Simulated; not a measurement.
The numbers below are computed, except where a source is named.
Neutral lithium, configuration [He] 2s1. Code: a radial shooting solver on a logarithmic mesh with Libxc functionals. Model: scalar-relativistic Kohn-Sham, PBE, spin-polarised, spherical densities, finite nucleus; open shells are filled with parallel spins first; Fermi nuclear charge, rms radius 2.444 fm.

Normalised radial functions P(r) = r R(r), r in bohr:

r        1s down    2s up
0.04798   0.3867   0.0689
0.05955   0.4635   0.0825
0.07332   0.5476   0.0973
0.09099   0.6447   0.1144
0.112     0.7457   0.1319
0.1379    0.8506   0.1497
0.1712    0.9577   0.1672
0.2108    1.0513   0.1813
0.2616    1.1282   0.1904
0.3221    1.1713   0.1908
0.3997    1.1724   0.1789
0.4922    1.1233   0.1521
0.6108    1.0177   0.1053
0.752     0.8691   0.0404
0.9259    0.6894  -0.0431
1.149     0.4938  -0.1456
1.415     0.3211  -0.2520
1.756     0.1790  -0.3602
2.162     0.0875  -0.4571
2.683     0.0337  -0.5225
3.304     0.0104  -0.5308
4.1       0.0022  -0.4727
5.048     0.0003  -0.3686
6.215     0.0000  -0.2503
7.714     0.0000  -0.1422
9.498     0.0000  -0.0676
11.79     0.0000  -0.0240

1s down: eigenvalue -51.515 eV, 0 radial nodes, <r> = 0.581 bohr, 90 % of the charge inside 1.06 bohr. 2s up: eigenvalue -3.228 eV, 1 radial node at r = 0.836 bohr, <r> = 3.79 bohr, 90 % of the charge inside 5.94 bohr.

Run time: the run behind this took 0.06 s on one thread (processor not recorded).
